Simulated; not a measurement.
Reactions of CH₆FNOSi (`CO[SiH](N)F`).

Isolated molecules relaxed with PBE0-D4/def2-TZVP; ΔE leaves out vibrations. CBS: MP2 limit from def2 TZ/QZ plus the TZ coupled-cluster correction, frozen cores. This one scheme is used for every species, atoms too. DFT in def2-TZVPP. Open shells (•) are unrestricted, without spin–orbit coupling. Bonds to Br are less sure, by a few kJ/mol each and by 10 to 20 or more in all where they break to atoms, as the def2 sets lack core-valence functions. Scalar relativity is left out up to krypton. Each species was taken in one conformer, which may not be the lowest.

```csv
reaction,r2SCAN-D4 (kJ/mol),HF/CBS(def2) (kJ/mol),CCSD(T)/CBS(def2) (kJ/mol)
`CO[SiH](N)F` → `[CH3]`• + `N[SiH]([O])F`•,374,276,428
`CO[SiH](N)F` → `[CH2]` (triplet) + `N[SiH](O)F`,357,244,377
`CO[SiH](N)F` + `C[SiH](N)[SiH2]N` → `C[Si@H](N)[Si@@H](N)F` + `CO[SiH2]N`,10,12,9
`CO[SiH](N)F` + HBr → `CO[SiH](N)Br` + H–F,56,75,50
`CO[SiH](N)F` → `N[Si]F` + CH₃OH,262,261,251
`CO[SiH](N)F` → `NC(F)[SiH2]O`,275,305,284
`CO[SiH](N)F` + H• → `CO[Si](N)F`• + H₂,-44,-3,-28
`CO[SiH](N)F` + H₂ → `CO[SiH2]N` + H–F,151,148,141
`CO[SiH](N)F` + HCl → `CO[SiH](N)Cl` + H–F,50,67,47
`CO[SiH](N)F` + H₂S → `CO[SiH](F)S` + NH₃,8,24,10
```

Largest T1 diagnostic: 0.025, for `N[SiH]([O])F`•, so its coupled-cluster energy is less sure.

Wall times of runs on species here: PBE0-D4/def2-TZVP relaxation (21 runs), 0.15 s to 2.8 min each. They ran on 2 to 4 threads of various AMD EPYC, Arm Neoverse and Intel Xeon processors (where recorded), plus one NVIDIA H100 GPU for 5 of the runs. Some shared hosts and GPUs; development build.
